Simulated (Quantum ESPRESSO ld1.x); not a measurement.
Md XX, 82 electrons, occupied as [Hg] 5f2 (the NIST ground configuration). Calculated with ld1.x of Quantum ESPRESSO 7.5: Dirac Kohn-Sham, relativistic LDA (MacDonald-Vosko exchange, VWN5 correlation), spin-unpolarised, spherical densities, point nucleus; open shells fill j = l - 1/2 first.

Radial electron density D(r) = 4 pi r^2 rho(r):

```
   r/bohr * D(r) (the largest magnitude, 197, reaches the edge; | marks zero)
0.0006575 |      *
0.0008699 |        *
 0.001151 |            *
 0.001511 |                *
 0.001999 |                      *
 0.002645 |                            *
   0.0035 |                                   *
  0.00463 |                                         *
 0.006127 |                                             *
 0.008106 |                                             *
  0.01064 |                                          *
  0.01408 |                                       *
  0.01863 |                                        *
  0.02465 |                                              *
  0.03261 |                                                      *
  0.04315 |                                                     *
  0.05709 |                                              *
  0.07494 |                                               *
  0.09915 |                                                      *
   0.1312 |                                               *
   0.1736 |                                   *
   0.2297 |                                       *
   0.3039 |                                   *
   0.4021 |                  *
   0.5278 |             *
   0.6983 |          *
   0.9239 |    *
    1.222 |*
    1.617 *
     2.14 *
```

D(r) has 4 maxima, at r = 0.00731, 0.0368, 0.103, 0.251 bohr, and minima at 0.0157, 0.0644, 0.181 bohr, inside which lie 2.12, 10.75, 30.17 electrons.

Time and hardware: the calculation behind this took 0.88 s (wall time) on one thread of Intel Xeon at 2.6 GHz. The host was shared with other jobs, which can slow a run.
